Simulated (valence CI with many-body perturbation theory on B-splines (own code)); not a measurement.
## Mt26+: electric-dipole lines

Computed by valence CI with perturbative core correlation (CI+MBPT): five valence electrons over a frozen Dirac-Fock core [Xe] 4f14 5d10, a basis of 7 s, 7 p, 7 d, 7 f, 4 g, 2 h functions for each j, with the one-electron correlation potential Σ1, the two-electron term Σ2, the three-electron term Σ3, Breit, model QED; selected CI, second order for the rest, scaled by the run's own slope (own B-spline code, finite nucleus).

The last digits are not significant, and no measured levels were compared; by estimate large intervals hold to a few tenths of a per cent, small ones and those within an open d or f shell to about a per cent. Among the levels kept, up to 970 cm⁻¹ of a level comes from second order outside the variational space, and about a tenth of that is noise between levels of different J, which matters for small intervals. The start configuration was taken from a lighter ion of the sequence.

Lines 101 to 150 of 584 in falling wavelength, among levels below 200500 cm⁻¹, chosen from the strongest by gf and those to the six lowest levels. Wavelengths and rates use the calculated energies. Electric multipoles are in the length gauge, E1 and E2 with the static RPA response of the core. Weak lines are less certain than strong ones. Lines between different terms over intervals too small for the method are left out, as are lines whose strength nearly cancels. Where a level lies close to another of its J and parity, the split of strength between their lines is uncertain. The highest levels of a list are the least certain.

Levels are named by their leading jj configuration (3d3/2^4 stands for four electrons in 3d with j = 3/2), which in mixed levels can hold well under half, so a name can repeat and another be missing. Letters in brackets count levels of one name in rising energy.

```csv
λ vac (Å),Upper,Lower,A (s⁻¹),S (a.u.) with core polarisation,S without
2610,(5f5/2^2 5f7/2^2 6s) J=5/2 [h],(5f5/2^4 5f7/2) J=7/2 [b],3.66e+03,1.93e-04,2.80e-04
2607,(5f5/2^2 5f7/2^2 6s) J=11/2 [h],(5f5/2^4 5f7/2) J=11/2 [a],5.48e+03,5.75e-04,8.32e-04
2604,(5f5/2^3 5f7/2 6s) J=9/2 [e],(5f5/2^2 5f7/2 6s^2) J=7/2 [b],4.74e+03,4.13e-04,6.11e-04
2601,(5f5/2^3 5f7/2 6s) J=5/2 [a],(5f5/2^3 6s^2) J=5/2,4.91e+02,2.56e-05,3.77e-05
2588,(5f5/2^2 5f7/2^2 6s) J=9/2 [g],(5f5/2^2 5f7/2 6s^2) J=7/2 [c],2.29e+03,1.96e-04,2.89e-04
2585,(5f5/2^3 5f7/2^2) J=9/2 [d],(5f5/2^2 5f7/2^2 6s) J=7/2 [d],4.15e+03,3.54e-04,5.18e-04
2579,(5f5/2^3 5f7/2^2) J=9/2 [d],(5f5/2^2 5f7/2^2 6s) J=9/2 [d],3.66e+03,3.10e-04,4.54e-04
2565,(5f5/2 5f7/2^2 6s^2) J=9/2 [a],(5f5/2^3 5f7/2 6s) J=9/2 [b],3.90e+03,3.25e-04,4.78e-04
2557,(5f5/2^4 5f7/2) J=5/2 [b],(5f5/2^3 5f7/2 6s) J=3/2 [d],5.06e+03,2.51e-04,3.62e-04
2534,(5f7/2^3 6s^2) J=9/2,(5f5/2^2 5f7/2^2 6s) J=11/2 [d],2.15e+03,1.72e-04,2.56e-04
2499,(5f5/2^3 5f7/2^2) J=15/2 [c],(5f5/2^2 5f7/2^2 6s) J=13/2 [e],1.73e+03,2.13e-04,3.11e-04
2483,(5f5/2^2 5f7/2^2 6s) J=3/2 [e],(5f5/2^4 5f7/2) J=5/2 [a],5.91e+03,1.79e-04,2.60e-04
2478,(5f5/2^2 5f7/2^2 6s) J=9/2 [k],(5f5/2^4 5f7/2) J=11/2 [b],6.19e+03,4.65e-04,6.83e-04
2466,(5f5/2^3 5f7/2^2) J=17/2 [b],(5f5/2^2 5f7/2^2 6s) J=15/2 [c],2.65e+03,3.54e-04,5.25e-04
2465,(5f5/2 5f7/2^2 6s^2) J=11/2 [a],(5f5/2^3 5f7/2 6s) J=11/2 [b],2.32e+03,2.06e-04,3.02e-04
2409,(5f5/2^4 5f7/2) J=9/2 [b],(5f5/2^3 5f7/2 6s) J=9/2 [c],1.01e+04,7.00e-04,1.02e-03
2408,(5f5/2^3 5f7/2 6s) J=7/2 [e],(5f5/2^2 5f7/2 6s^2) J=7/2 [b],4.27e+03,2.36e-04,3.48e-04
2393,(5f5/2 5f7/2^2 6s^2) J=7/2 [a],(5f5/2^3 5f7/2 6s) J=9/2 [b],3.59e+03,1.94e-04,2.84e-04
2377,(5f5/2^2 5f7/2^2 6s) J=9/2 [i],(5f5/2 5f7/2^2 6s^2) J=9/2 [b],6.83e+03,4.53e-04,6.57e-04
2377,(5f5/2^3 5f7/2^2) J=19/2,(5f5/2^2 5f7/2^2 6s) J=17/2 [b],1.34e+03,1.77e-04,2.62e-04
2374,(5f5/2^2 5f7/2^2 6s) J=11/2 [j],(5f5/2^4 5f7/2) J=9/2 [b],4.70e+03,3.72e-04,5.40e-04
2372,(5f5/2^4 5f7/2) J=13/2,(5f5/2^3 5f7/2 6s) J=15/2 [b],3.58e+03,3.30e-04,4.76e-04
2366,(5f5/2 5f7/2^3 6s) J=13/2 [b],(5f5/2 5f7/2^2 6s^2) J=13/2 [b],3.29e+03,3.01e-04,4.42e-04
2364,(5f5/2^2 5f7/2^2 6s) J=7/2 [a],(5f5/2^2 5f7/2 6s^2) J=5/2 [b],3.30e+03,1.72e-04,2.50e-04
2353,(5f7/2^3 6s^2) J=9/2,(5f5/2^3 5f7/2 6s) J=9/2 [f],2.97e+03,1.91e-04,2.78e-04
2341,(5f5/2 5f7/2^2 6s^2) J=5/2 [a],(5f5/2^3 5f7/2 6s) J=7/2 [c],6.00e+03,2.28e-04,3.36e-04
2338,(5f5/2^3 5f7/2^2) J=7/2 [b],(5f5/2^3 5f7/2 6s) J=7/2 [f],4.51e+03,2.27e-04,3.28e-04
2337,(5f5/2^3 5f7/2^2) J=7/2 [a],(5f5/2^2 5f7/2^2 6s) J=9/2 [a],5.15e+03,2.60e-04,3.75e-04
2337,(5f5/2^2 5f7/2^2 6s) J=5/2 [a],(5f5/2^2 5f7/2 6s^2) J=3/2 [b],4.89e+03,1.85e-04,2.71e-04
2330,(5f5/2^2 5f7/2^2 6s) J=3/2 [a],(5f5/2^2 5f7/2 6s^2) J=3/2 [b],6.97e+03,1.74e-04,2.56e-04
2318,(5f5/2^2 5f7/2^2 6s) J=7/2 [f],(5f5/2 5f7/2^2 6s^2) J=7/2 [a],8.01e+03,3.94e-04,5.79e-04
2318,(5f5/2^2 5f7/2^2 6s) J=5/2 [a],(5f5/2^2 5f7/2 6s^2) J=5/2 [b],1.33e+04,4.89e-04,7.22e-04
2317,(5f5/2^3 5f7/2^2) J=5/2 [b],(5f5/2^2 5f7/2^2 6s) J=5/2 [b],9.36e+03,3.45e-04,5.01e-04
2308,(5f5/2^3 5f7/2^2) J=5/2 [c],(5f5/2^2 5f7/2^2 6s) J=3/2 [d],5.75e+03,2.09e-04,3.07e-04
2299,(5f5/2 5f7/2^2 6s^2) J=11/2 [b],(5f5/2^3 5f7/2 6s) J=11/2 [c],5.85e+03,4.21e-04,6.22e-04
2284,(5f5/2^3 5f7/2^2) J=13/2 [c],(5f5/2^2 5f7/2^2 6s) J=13/2 [c],4.48e+03,3.69e-04,5.33e-04
2280,(5f5/2^3 5f7/2^2) J=5/2 [d],(5f5/2^2 5f7/2^2 6s) J=3/2 [e],1.82e+04,6.39e-04,9.35e-04
2275,(5f5/2^3 5f7/2 6s) J=1/2 [a],(5f5/2^3 6s^2) J=3/2,1.48e+03,1.72e-05,2.56e-05
2266,(5f5/2^3 5f7/2^2) J=15/2 [c],(5f5/2^2 5f7/2^2 6s) J=15/2 [d],3.28e+03,3.02e-04,4.38e-04
2262,(5f5/2^2 5f7/2^2 6s) J=17/2 [a],(5f5/2^2 5f7/2 6s^2) J=15/2,1.51e+03,1.56e-04,2.29e-04
2262,(5f7/2^3 6s^2) J=11/2,(5f5/2^2 5f7/2^2 6s) J=13/2 [c],4.45e+03,3.05e-04,4.47e-04
2249,(5f5/2^2 5f7/2^2 6s) J=3/2 [g],(5f5/2 5f7/2^2 6s^2) J=3/2 [b],1.46e+04,3.27e-04,4.82e-04
2247,(5f5/2^3 5f7/2^2) J=11/2 [a],(5f5/2^2 5f7/2^2 6s) J=11/2 [b],2.42e+03,1.63e-04,2.34e-04
2239,(5f5/2^4 5f7/2) J=13/2,(5f5/2^3 5f7/2 6s) J=13/2 [b],5.43e+03,4.21e-04,6.09e-04
2233,(5f5/2^3 5f7/2 6s) J=9/2 [f],(5f5/2^2 5f7/2 6s^2) J=9/2 [b],3.12e+03,1.71e-04,2.53e-04
2219,(5f5/2^3 5f7/2^2) J=11/2 [b],(5f5/2^3 5f7/2 6s) J=9/2 [f],2.44e+03,1.58e-04,2.28e-04
2214,(5f5/2^3 5f7/2^2) J=9/2 [b],(5f5/2^2 5f7/2^2 6s) J=9/2 [b],3.05e+03,1.63e-04,2.35e-04
2202,(5f5/2^2 5f7/2 6s^2) J=7/2 [a],(5f5/2^4 6s) J=9/2,8.11e+03,3.42e-04,5.01e-04
2198,(5f5/2^3 5f7/2 6s) J=5/2 [b],(5f5/2^3 6s^2) J=5/2,7.20e+02,2.26e-05,3.30e-05
2187,(5f5/2^4 5f7/2) J=9/2 [a],(5f5/2^3 5f7/2 6s) J=9/2 [b],4.97e+03,2.57e-04,3.74e-04
```

Timing: the calculation behind this took 25 min on one thread of Intel Xeon at 2.3 GHz. The host was shared with other jobs.
